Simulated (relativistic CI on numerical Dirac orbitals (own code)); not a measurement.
# Forbidden transitions in Mt⁷⁺

These numbers are calculated, not measured: Dirac-Coulomb-Breit CI, orbitals from a KLI potential per configuration, a model potential for QED, unscaled Slater integrals (own radial code, finite nucleus).

Configurations in the expansion (outside the closed core [Xe] 4f14 5d10 6s2): 5f¹⁴6p⁶6d², 5f¹⁴6p⁶6d7s, 5f¹⁴6p⁶7s², 5f¹⁴6p⁶6d6f, 5f¹⁴6p⁶7s7p, 5f¹⁴6p⁶6d7p, 5f¹⁴6p⁵6d³, 5f¹⁴6p⁶6f7s, 5f¹⁴6p⁶6f², 5f¹⁴6p⁶7p², 5f¹⁴6p⁶6d6g, 5f¹⁴6p⁶6d7d, 5f¹⁴6p⁶6d8s, 5f¹⁴6p⁶5g7s, 5f¹⁴6p⁶6f7p, 5f¹⁴6p⁶5g², 5f¹⁴6p⁶6d8p, 5f¹³6p⁶6d³, 5f¹⁴6p⁶6d5g, 5f¹⁴6p⁶6g7s, 5f¹⁴6p⁵6d²6f, 5f¹⁴6p⁶6d7f, 5f¹⁴6p⁶6g², 5f¹⁴6p⁶5g7p, 5f¹⁴6p⁶6d9s, 5f¹³6p⁶6d²7s, 5f¹⁴6p⁵6d²7s, 5f¹⁴6p⁶6d9p, 5f¹³6p⁶6d²5g, 5f¹⁴6p⁶6g7p. Double excitations out of closed p, d and f shells are left out; levels of such configurations are missing from the list, as are those of other unlisted configurations, and high levels can miss mixing partners. These lack a partner that the ground configuration has and come out too high: 5f¹⁴6p⁵6d²6f, 5f¹³6p⁶6d²7s, 5f¹⁴6p⁵6d²7s, 5f¹³6p⁶6d²5g.

```
λ vac (nm)                  Lower                  Upper  Type   A (s⁻¹)  log gf
    94.437     5f¹⁴6p⁶6d² ³F3 [3]   5f¹⁴6p⁶6d7s ¹D2 [13]    E2  5.80e+02   -6.41
    103.56     5f¹⁴6p⁶6d² ³P2 [4]   5f¹⁴6p⁶6d7s ¹D2 [13]    E2  5.34e+02   -6.37
    103.77     5f¹⁴6p⁶6d² ³F2 [1]   5f¹⁴6p⁶6d7s ³D2 [11]    E2  1.56e+03   -5.90
    104.76     5f¹⁴6p⁶6d² ³F3 [3]   5f¹⁴6p⁶6d7s ³D3 [12]    E2  8.62e+02   -6.00
    105.32     5f¹⁴6p⁶6d² ³F4 [5]   5f¹⁴6p⁶6d7s ¹D2 [13]    E2  1.18e+03   -6.01
    108.10     5f¹⁴6p⁶6d² ³F2 [1]   5f¹⁴6p⁶6d7s ³D1 [10]    E2  1.67e+03   -6.06
    108.40  5f¹⁴6p⁶6d7p ³F°4 [25]   5f¹⁴6p⁵6d³ ³H°6 [64]    E2  6.34e+02   -5.84
    116.11     5f¹⁴6p⁶6d² ³P2 [4]   5f¹⁴6p⁶6d7s ³D3 [12]    E2  3.97e+02   -6.25
    118.33     5f¹⁴6p⁶6d² ³F4 [5]   5f¹⁴6p⁶6d7s ³D3 [12]    E2  9.68e+02   -5.85
    121.72     5f¹⁴6p⁶6d² ³P1 [6]   5f¹⁴6p⁶6d7s ³D3 [12]    E2  2.63e+02   -6.39
    125.73  5f¹⁴6p⁶6d7p ³F°4 [25]  5f¹⁴6p⁶6d6f ³H°6 [47]    E2  3.32e+03   -4.99
    129.45     5f¹⁴6p⁶6d² ³P0 [2]   5f¹⁴6p⁶6d7s ³D2 [11]    E2  1.95e+02   -6.61
    133.90     5f¹⁴6p⁶6d² ¹G4 [7]   5f¹⁴6p⁶6d7s ¹D2 [13]    E2  1.16e+03   -5.81
    135.19     5f¹⁴6p⁶6d² ³F3 [3]   5f¹⁴6p⁶6d7s ³D2 [11]    E2  5.33e+02   -6.14
    142.64     5f¹⁴6p⁶6d² ³F3 [3]   5f¹⁴6p⁶6d7s ³D1 [10]    E2  3.38e+02   -6.51
    142.66     5f¹⁴6p⁶6d² ³P2 [8]   5f¹⁴6p⁶6d7s ¹D2 [13]    E2  3.01e+02   -6.34
    155.65     5f¹⁴6p⁶6d² ¹G4 [7]   5f¹⁴6p⁶6d7s ³D3 [12]    E2  2.36e+02   -6.22
    158.67     5f¹⁴6p⁶6d² ³F4 [5]   5f¹⁴6p⁶6d7s ³D2 [11]    E2  2.63e+02   -6.30
    320.42     5f¹⁴6p⁶6d² ³F3 [3]     5f¹⁴6p⁶6d² ¹G4 [7]    M1  2.80e+02   -5.41
    446.41     5f¹⁴6p⁶6d² ³F2 [1]     5f¹⁴6p⁶6d² ³F3 [3]    M1  2.30e+02   -5.32
```

Terms are leading LS components. Brackets give the number of a level in order of energy, since labels repeat. The list gives strong lines, with weight on those to low levels, among the lowest 400 of 2402 levels, so that lines to higher ones, which can be the strongest, are missing. Levels whose partners in the same complex of configurations lie outside the list can be far off, and so can their lines. Rates are taken at the computed energies, electric ones in the length gauge.

At this charge configurations can still be misplaced by up to about 7 % of their energy. Terms inside the open d or f shell come out 10 to 20 % too wide with unscaled integrals. Levels and lines within the n = 5 or 6 shells can be off by up to 10 % or somewhat more, and those that change n by about 2 %, since core polarisation is missing.

LS names give the leading component of a level, which can be under half, so a name can repeat, a term be missing and a line seem to break the LS rules.

Cost: the calculation behind this took 7 s of wall time on one thread of Arm Neoverse V1. The host was shared with other jobs.
